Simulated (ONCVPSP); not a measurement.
# Cutoff test, In, ONCV

```
Element                 : indium (In)
Generator               : ONCVPSP 4.0.1
Type                    : optimised norm-conserving Vanderbilt (ONCV)
Functional              : PBEsol
Relativity              : scalar-relativistic
Frozen core             : [Kr]
Valence charge          : 13
Reference configuration : 4d10 5s1.75 5p1.25
Partial waves           : 5s: rc 1.90 bohr, ncon 4, nbas 9, qcut 2.8 1/bohr, 2 projectors, debl 3.6 Ha; 5p: rc 2.65 bohr, ncon 4, nbas 8, qcut 2.8 1/bohr, 2 projectors, debl 3.6 Ha; 4d: rc 1.30 bohr, ncon 4, nbas 9, qcut 13.8 1/bohr, 2 projectors, debl 4 Ha
Local potential         : polynomial inside 0.95 bohr (lpopt 5, dvloc0 6 Ha)
Core correction         : Teter function, fcfact 2, rcfact 1.25
```

Question: For each optimised wave give the share of its norm inside rc, the residual kinetic energy above qcut (Ha) and the cutoffs (Ha) for errors of 10, 1, 0.1 and 0.01 mHa per electron.

Answer:

```json
{"wave": "5s", "norm inside rc": "0.239", "residual KE": "5.5e-03", "10 mHa": "3.4", "1 mHa": "9.5", "0.1 mHa": "39.5", "0.01 mHa": "61.8"}
{"wave": "s projector 2", "norm inside rc": "0.115", "residual KE": "3.0e-01", "10 mHa": "12.6", "1 mHa": "36.3", "0.1 mHa": "63.7", "0.01 mHa": "90.3"}
{"wave": "5p", "norm inside rc": "0.281", "residual KE": "5.5e-04", "10 mHa": "0.9", "1 mHa": "3.2", "0.1 mHa": "14.8", "0.01 mHa": "27.8"}
{"wave": "p projector 2", "norm inside rc": "0.176", "residual KE": "1.3e-01", "10 mHa": "10.9", "1 mHa": "33.3", "0.1 mHa": "38.8", "0.01 mHa": "48.4"}
{"wave": "4d", "norm inside rc": "0.666", "residual KE": "4.2e-09", "10 mHa": "34.2", "1 mHa": "45.3", "0.1 mHa": "56.0", "0.01 mHa": "66.0"}
{"wave": "d projector 2", "norm inside rc": "0.074", "residual KE": "1.7e-09", "10 mHa": "32.3", "1 mHa": "43.9", "0.1 mHa": "54.8", "0.01 mHa": "64.9"}
```

The occupied waves need 45 Ha and 56 Ha for 1 and 0.1 mHa. Note: ghosts flagged at negative energy: s at -97.5 eV; GHOST(+) flagged for p at 33.0 eV, s at 164.9 eV. A true bound ghost makes a file unfit for plane-wave use. 1 of 4 tests not solved or not reliable.

Cost: the ONCVPSP run behind this took 7.8 s of wall time on one thread (processor not recorded).
